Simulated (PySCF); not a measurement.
Al₂Br₂Cl₄, singlet, geometry from GFN2-xTB (such geometries of metal compounds can be far from the true shape); HF/STO-3G (PySCF).

The PySCF input:
```python
from pyscf import gto, scf

mol = gto.M(
    atom='''
Al    1.717152    0.003338   -0.115483
Al   -1.688375   -0.003618    0.125009
Br   -0.022916    1.781396   -0.457527
Cl    2.088977    0.000044    1.870813
Cl    2.816224    0.011147   -1.804595
Br   -0.013608   -1.783733   -0.450217
Cl   -1.777498    0.009831    2.143786
Cl   -3.013602   -0.018510   -1.393260
''',
    basis='sto-3g',
    charge=0,
    spin=0,
    verbose=5,
)

mf = scf.RHF(mol)
mf.kernel()
```

The log (banner, timings and long lists left out):

```
PySCF version 2.14.0

[INPUT] verbose = 5
[INPUT] max_memory = 4000
[INPUT] num. atoms = 8
[INPUT] num. electrons = 164
[INPUT] charge = 0
[INPUT] spin (= nelec alpha-beta = 2S) = 0
[INPUT] symmetry False subgroup None
[INPUT] Mole.unit = angstrom
[INPUT] Symbol           X                Y                Z      unit          X                Y                Z       unit  Magmom
[...]
[INPUT] ---------------- BASIS SET ----------------
[INPUT] l, kappa, [nprim/nctr], expnt,             c_1 c_2 ...
[INPUT] Al
[...]
                                64.01186067       0.5353281423
                                17.32410761       0.4446345422
[...]
                                4.391813233       0.3995128261
                                1.42835397        0.7001154689
[...]
                                0.3893265318      0.2255954336
                                0.1523797659      0.900398426
[...]
                                4.391813233       0.6076837186
                                1.42835397        0.3919573931
[...]
                                0.3893265318      0.5951670053
                                0.1523797659      0.462001012
[INPUT] Cl
[...]
                                109.5358542       0.5353281423
                                29.64467686       0.4446345422
[...]
                                9.053563477       0.3995128261
                                2.944499834       0.7001154689
[...]
                                0.5940934274      0.2255954336
                                0.232524141       0.900398426
[...]
                                9.053563477       0.6076837186
                                2.944499834       0.3919573931
[...]
                                0.5940934274      0.5951670053
                                0.232524141       0.462001012
[INPUT] Br
[...]
                                479.0573224       0.5353281423
                                129.651607        0.4446345422
[...]
                                51.08493222       0.3995128261
                                16.61440546       0.7001154689
[...]
                                5.948649577       0.2175436044
                                2.29517394        0.9166769611
[...]
                                0.5152256318      0.0196064117
                                0.2275290713      1.131034442
[...]
                                51.08493222       0.6076837186
[...]
 -2.28470601e+00 -2.28459411e+00 -1.05045373e+00 -1.04336159e+00
 -1.02746721e+00 -1.02580022e+00 -9.44363513e-01 -9.16104305e-01
 -5.76466049e-01 -5.54878902e-01 -4.85907298e-01 -4.78572070e-01
 -4.75532625e-01 -4.73923809e-01 -4.57317791e-01 -4.50095647e-01
 -4.26600470e-01 -4.24360453e-01 -4.23468221e-01 -4.17565246e-01
 -4.12655777e-01 -3.95381893e-01 -3.92888204e-01 -3.84063810e-01
 -3.83921338e-01 -3.77518715e-01  1.97094822e-01  2.19098150e-01
  3.02873157e-01  3.23202105e-01  3.48599759e-01  3.61287859e-01
  5.44516122e-01  5.63480215e-01]
E1 = -13951.045836224788  E2 = 4741.789352185006  Ecoul = 5070.2905668403755  Exc = -328.50121465536995
cycle= 8 E= -7386.25117753479  delta_E= -8.19e-11  |g|= 8.76e-07  |ddm|= 3.04e-05
[...]
  mo_energy =
[-4.84510188e+02 -4.84510133e+02 -1.03668840e+02 -1.03668800e+02
 -1.03667228e+02 -1.03667130e+02 -6.32387317e+01 -6.32385498e+01
 -5.80262204e+01 -5.80261710e+01 -5.77875197e+01 -5.77874656e+01
 -5.77873285e+01 -5.77872744e+01 -5.77863441e+01 -5.77862900e+01
 -1.03622661e+01 -1.03622163e+01 -1.03606826e+01 -1.03605896e+01
 -9.18984858e+00 -9.18972453e+00 -7.80560480e+00 -7.80556614e+00
 -7.80405996e+00 -7.80396676e+00 -7.80073258e+00 -7.80069589e+00
 -7.80065763e+00 -7.80062978e+00 -7.79913561e+00 -7.79911331e+00
 -7.79904341e+00 -7.79902119e+00 -6.93585650e+00 -6.93579251e+00
 -6.93504106e+00 -6.93475434e+00 -6.92872189e+00 -6.92866539e+00
 -4.93558923e+00 -4.93542237e+00 -3.16705882e+00 -3.16643958e+00
 -3.16514804e+00 -3.16442435e+00 -3.16346706e+00 -3.16341782e+00
 -2.29300617e+00 -2.29282016e+00 -2.29276421e+00 -2.29273001e+00
 -2.28717274e+00 -2.28710845e+00 -2.28624713e+00 -2.28618096e+00
 -2.28470610e+00 -2.28459420e+00 -1.05045366e+00 -1.04336154e+00
 -1.02746718e+00 -1.02580017e+00 -9.44363497e-01 -9.16104307e-01
 -5.76465972e-01 -5.54878851e-01 -4.85907258e-01 -4.78572008e-01
 -4.75532535e-01 -4.73923745e-01 -4.57317717e-01 -4.50095582e-01
 -4.26600475e-01 -4.24360357e-01 -4.23468164e-01 -4.17565162e-01
 -4.12655797e-01 -3.95381901e-01 -3.92888191e-01 -3.84063803e-01
 -3.83921371e-01 -3.77518704e-01  1.97094780e-01  2.19098190e-01
  3.02873214e-01  3.23202100e-01  3.48599817e-01  3.61287891e-01
  5.44516180e-01  5.63480283e-01]
E1 = -13951.045835943762  E2 = 4741.789351904002  Ecoul = 5070.290566655315  Exc = -328.50121475131346
Extra cycle  E= -7386.25117753477  delta_E= 2.18e-11  |g|= 3.18e-07  |ddm|= 2.72e-06
converged SCF energy = -7386.25117753477
```
